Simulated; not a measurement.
Geometry optimisation, DFT PBE, scalar-relativistic, plane waves, PAW.

Input file:

```yaml
crystal:
  lattice:
    - [6.68, 0.0, 0.0]
    - [-3.34, 5.78505, 0.0]
    - [0.0, 0.0, 16.15]
  atoms:
    - { symbol: Ta, position: [0.0, 0.0, 0.1594427] }
    - { symbol: S, position: [0.3333333, 0.1666667, 0.2569659] }
    - { symbol: S, position: [0.3333333, 0.1666667, 0.0619195] }
    - { symbol: Ta, position: [0.0, 0.5, 0.1594427] }
    - { symbol: S, position: [0.3333333, 0.6666667, 0.2569659] }
    - { symbol: S, position: [0.3333333, 0.6666667, 0.0619195] }
    - { symbol: Ta, position: [0.5, 0.0, 0.1594427] }
    - { symbol: S, position: [0.8333333, 0.1666667, 0.2569659] }
    - { symbol: S, position: [0.8333333, 0.1666667, 0.0619195] }
    - { symbol: Ta, position: [0.5, 0.5, 0.1594427] }
    - { symbol: S, position: [0.8333333, 0.6666667, 0.2569659] }
    - { symbol: S, position: [0.8333333, 0.6666667, 0.0619195] }
    - { symbol: F, position: [0.4951114, 0.4962085, 0.3027864] }
basis:
  ecutwfc: 420.0
kpoints:
  mp_grid: { grid: [3, 3, 1] }
hamiltonian:
  xc: pbe
scf:
  occupations: { method: fermi_dirac, width: 0.1 }
  lower_state_search: "off"
relax:
  f_tol: 0.03
  max_steps: 60
  adjacent_minimum: "off"
output:
  write_density: true
  write_potential: true
  elf: true
  volumetric_format: npy
```

Launched with:

```bash
$ dft run input.yaml --threads 2 --pin off --max-ram 5120MiB --backend cpu --events-out ev --progress --plain --runs-dir out
```

Where does it end, and by what steps?

The run converged. Limits of this set-up: coarse k mesh, slab without dipole correction, odd electron count without spin. After 6 steps the energy has fallen by 1.605 eV; Ta10 moved furthest, 0.33 Å.

```tsv
step	energy less start (eV)	largest force component (eV/Å)	accepted
0	0.0000	3.424	yes
1	-1.1975	1.224	yes
2	-1.5074	1.045	yes
3	-1.5407	0.539	yes
4	-1.6017	0.169	yes
5	-1.6045	0.035	yes
6	-1.6046	0.007	yes
```

```xyz
13
Lattice="6.6800 0.0000 0.0000 -3.3400 5.7851 0.0000 0.0000 0.0000 16.1500" Properties=species:S:1:pos:R:3
Ta -0.039 0.020 2.495
S 1.669 0.725 4.071
S 1.669 1.049 1.050
Ta -1.671 2.847 2.495
S -0.207 3.974 4.072
S 0.073 3.812 1.050
Ta 3.376 0.020 2.494
S 5.008 0.963 4.091
S 5.009 0.963 0.874
Ta 1.668 2.891 2.903
S 3.544 3.974 4.072
S 3.264 3.812 1.051
F 1.668 2.890 5.071
```

Whether the end is a true minimum wasn't checked by a vibrational analysis.

Time of the run: 62 s on 2 CPU threads of a shared host.
